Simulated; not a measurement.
Program: an electronic-structure code.

Input:

```yaml
crystal:
  periodic: [false, false, false]
  atoms:
    - { symbol: W, position_ang: [0.0, 0.0, 0.0] }
    - { symbol: H, position_ang: [0.0, 0.0, 1.97] }
    - { symbol: H, position_ang: [1.72, 0.0, 0.0] }
    - { symbol: H, position_ang: [0.0, 1.72, 0.0] }
    - { symbol: H, position_ang: [-1.72, 0.0, 0.0] }
    - { symbol: H, position_ang: [0.0, -1.72, 0.0] }
    - { symbol: H, position_ang: [0.0, 0.0, -1.72] }
    - { symbol: "N", position_ang: [0.0, 0.0, 3.33] }
    - { symbol: H, position_ang: [-0.496, -0.7725, 3.86] }
    - { symbol: H, position_ang: [0.496, 0.7725, 3.86] }
magnetization:
  spin_polarized: true
  initial_magnetization: 1
basis:
  gaussian: { orbitals: def2-SVP }
hamiltonian:
  xc: lda
neb:
  order_check: false
  images: 9
  f_tol: 0.03
  max_iterations: 8
  final_atoms:
    - { symbol: W, position_ang: [0.0, 0.0, 0.0] }
    - { symbol: H, position_ang: [0.0, 0.0, 1.97] }
    - { symbol: H, position_ang: [1.72, 0.0, 0.0] }
    - { symbol: H, position_ang: [0.0, 1.72, 0.0] }
    - { symbol: H, position_ang: [-1.72, 0.0, 0.0] }
    - { symbol: H, position_ang: [0.0, -1.72, 0.0] }
    - { symbol: H, position_ang: [0.0, 0.0, -1.72] }
    - { symbol: "N", position_ang: [0.0, 0.0, 3.33] }
    - { symbol: H, position_ang: [-0.496, -0.7725, 3.86] }
  initial_path: idpp
```

Launched with:

```bash
$ dft run input.yaml --threads 2 --pin off --max-ram 3072MiB --backend cpu --events-out ev --progress --plain --runs-dir out
```

Question: What happens when this is run?

Answer: The input was rejected before any iteration.

```
Error: invalid value for `neb.final_atoms`: lists 9 atoms but crystal.atoms has 10 — the final endpoint must contain the same atoms in the same order
```

Timing: the LDA/def2-SVP path search behind this (10 atoms in its input) lasted 0.03 s of wall time on 2 threads of Intel Xeon Platinum 8488C (Sapphire Rapids). The host was shared, so the time is rough. The program was a development build.
